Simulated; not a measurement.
An input meant for Si(iPr)H3 (C3H10Si) (charge 0, singlet; with a point charge).

```yaml
crystal:
  periodic: [false, false, false]
  atoms:
    - {symbol: Si, position_ang: [0.191736, 0.362657, -1.635354]}
    - {symbol: C, position_ang: [0.175158, 0.324375, 0.260191]}
    - {symbol: C, position_ang: [0.977221, -0.860618, 0.798592]}
    - {symbol: C, position_ang: [-1.255278, 0.336318, 0.800185]}
    - {symbol: H, position_ang: [0.676066, 1.258104, 0.578372]}
    - {symbol: H, position_ang: [2.022160, -0.847341, 0.450790]}
    - {symbol: H, position_ang: [0.534668, -1.820393, 0.482904]}
    - {symbol: H, position_ang: [0.994581, -0.858227, 1.901709]}
    - {symbol: H, position_ang: [-1.825603, 1.510545, 0.748478]}
    - {symbol: H, position_ang: [-1.825603, 1.210545, 0.448478]}
    - {symbol: H, position_ang: [-1.807243, -0.566625, 0.489355]}
    - {symbol: H, position_ang: [1.596393, 0.373114, -2.153668]}
    - {symbol: H, position_ang: [-0.515114, 1.579511, -2.146674]}
    - {symbol: H, position_ang: [-0.502745, -0.849318, -2.178069]}
basis:
  gaussian: {orbitals: def2-SVP, point_charges: [{charge: 0.50, position_ang: [5.212, -0.721, 0.941]}]}
hamiltonian: {xc: {name: r2SCAN50}}
scf: {omitted_lower_state_checks: [starts]}
```

```sh
$ dft run in.yaml --threads 4 --pin off --events-out ev --progress --plain --max-ram 3916MiB
```

Output, abridged:

```
Functional definition: r2SCAN50
  name "r2SCAN50"
  cite "Bursch, Neugebauer, Ehlert & Grimme, J. Chem. Phys. 156, 134105 (2022) doi:10.1063/5.0086040"
  cite "Furness, Kaplan, Ning, Perdew & Sun, J. Phys. Chem. Lett. 11, 8208 (2020) doi:10.1021/acs.jpclett.0c02405"
  cite "Furness, Kaplan, Ning, Perdew & Sun, J. Phys. Chem. Lett. 11, 9248 (2020) doi:10.1021/acs.jpclett.0c03077"
  parent r2scan
  parameter a = 0.5
  parameter k0 = 0.174
  parameter k1 = 0.065
  parameter a1 = 4.9479
  exchange = (1 - a)*r2scan_x(k0 = k0, k1 = k1, a1 = a1) + a*exact_x
  correlation = r2scan_c
these checks for a lower state are left out or cut short: starts
1336 factors; their error is unknown
mean field evaluation 1: about -11128.4162 eV, gradient 3.7e1 eV
mean field evaluation 2: about -11129.3325 eV, gradient 3.2e1 eV
mean field evaluation 4: about -11132.0248 eV, gradient 1.1e0 eV
mean field evaluation 8: about -11132.1668 eV, gradient 2.9e-1 eV
mean field evaluation 16: about -11132.1670 eV, gradient 2.9e-5 eV
mean field -11132.16701250 eV, -409.0995920556 hartree, gradient 2.9e-5 eV, S^2 0.000000; 0 other end points of the search recorded, 0 dependent functions left out
reference -11132.16701889 eV, -409.0995922903 hartree; 21, 21 occupied and 89, 89 virtual orbitals, 1336 factors
Total energy: -11132.16701889 eV, -409.0995922903 hartree
Checks for a lower state left out: starts
```

**Question.** Something in this input is off. What?

**Answer.** One atom was put on top of another. The calculation finished and met its thresholds. The result belongs to that input, not to the species as meant.

The run behind this (14 atoms in its input) needed 1.4 s of wall time on 4 threads of Intel Xeon at 2.8 GHz. The host was shared, and the program was a development build.
